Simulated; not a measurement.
Reactions of CH7BGeO2 (`[CH3][GeH]([OH])[BH]O`).

Isolated molecules relaxed with PBE0-D4/def2-TZVP; ΔE leaves out vibrations. CBS: MP2 limit from def2 TZ/QZ plus the TZ coupled-cluster correction, frozen cores. This one scheme is used for every species. DFT in def2-TZVPP. For Ge, Se outer-core shells are correlated without core-valence functions, which leaves a few kJ/mol of doubt a bond. Scalar relativity is left out up to krypton. One conformer a species, not always the lowest. Close contacts that the SMILES don't draw, and that count in the energies: Cl···B 2.15 Å in `BC(F)Cl`.

```csv
reaction,ωB97X-V (kcal/mol),HF/CBS(def2) (kcal/mol)
`[CH3][GeH]([OH])[BH]O` + `[CH3][GeH]([OH])[Cl]` → `[BH2][GeH]([CH3])[OH]` + `[CH3][Ge]([OH])([OH])[Cl]`,20.9,18.1
`[CH3][GeH]([OH])[BH]O` + `BN[SiH3]` → `[BH2][GeH]([CH3])[OH]` + `OBN[SiH3]`,4.1,0.5
`[CH3][GeH]([OH])[BH]O` + `NBS` → `[CH3][GeH]([NH2])[OH]` + `OBBS`,22.2,20.4
`[CH3][GeH]([OH])[BH]O` + `BCCl` → `OBCCl` + `[BH2][GeH]([CH3])[OH]`,-4.7,-5.1
`[CH3][GeH]([OH])[BH]O` + `BC(F)Cl` → `OBC(F)Cl` + `[BH2][GeH]([CH3])[OH]`,-1.1,-7.1
`[CH3][GeH]([OH])[BH]O` + `N[Si](F)([SiH3])Cl` → `OB[Si](F)([SiH3])Cl` + `[CH3][GeH]([NH2])[OH]`,11.9,11.8
`[CH3][GeH]([OH])[BH]O` + `FB(F)[SiH3]` → `[CH3][GeH]([OH])[F]` + `OBB(F)[SiH3]`,20.4,18.7
`[CH3][GeH]([OH])[BH]O` + `BS[SiH3]` → `OBS[SiH3]` + `[BH2][GeH]([CH3])[OH]`,4.8,3.3
`[CH3][GeH]([OH])[BH]O` + HCl → `[CH3][GeH]([OH])[Cl]` + `BO`,-27.4,-33.1
`[CH3][GeH]([OH])[BH]O` + `O[SiH](F)[SeH]` → `[CH3][GeH]([OH])[SeH]` + `OB[SiH](O)F`,0.5,-1.6
```

Task: Give the CCSD(T)/CBS values in the same order. (Estimate.)

Result: Computed: 20.6, 4.0, 22.2, -5.3, -0.9, 12.6, 22.1, 4.8, -26.1, 1.6 kcal/mol.

Largest T1 diagnostic: 0.016, for `OBBS`.

Wall-clock times of runs on species here (2 to 12 atoms): PBE0-D4/def2-TZVPP single point (25 runs), 0.2 to 5.5 s each; wB97X-V/def2-TZVPP single point (25 runs), 0.6 to 11 s each; PBE0-D4/def2-TZVP relaxation (25 runs), 0.65 to 87 s each; CCSD(T)/def2-TZVPP single point (25 runs), 0.25 s to 5.8 min each; PBE0-D4/def2-TZVP vibrational analysis (20 runs), 1.5 s to 3.1 min each. They ran on 2 to 4 threads of various Arm Neoverse and Intel Xeon processors (where recorded). Some hosts were shared, so the times are rough. The program was a development build.
